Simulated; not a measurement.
Basis-set extrapolation for C3HF5, SMILES `FC1C(F)(F)C1(F)F` (PBE0-D4/def2-TZVP geometry, frozen core). Multiplicity 1, RHF reference.

```csv
,def2-TZVPP,def2-QZVPP
HF,-611.558050,-611.584091
MP2 correlation,-1.697549,-1.849168
CCSD(T) correlation,-1.768190,not run
```

Energies in hartree. Use E(X) = E(∞) + A·exp(−7.88·√X) for Hartree–Fock and E(X) = E(∞) + B·X^(−2.97) for correlation, with X = 3 and 4, and add CCSD(T) minus MP2 of the smaller set to the MP2 limit.

**Question.** What is the CCSD(T) energy at the basis-set limit?

**Answer.** HF limit: -611.584091 + (-0.026041) × 0.13774 = -611.58768. MP2 limit: -1.849168 + (-0.151619) × 0.74074 = -1.96148. Higher-order term: -1.768190 − (-1.697549) = -0.07064. Total: -613.61980 hartree, 7.99 eV below CCSD(T)/def2-TZVPP.

Wall times of runs on this molecule (9 atoms): PBE0-D4/def2-TZVPP single point, 3.4 s; CCSD(T)/def2-TZVPP single point, 8.6 min. They ran on 4 threads of Arm Neoverse V1. The hosts were shared, and the program was a development build.
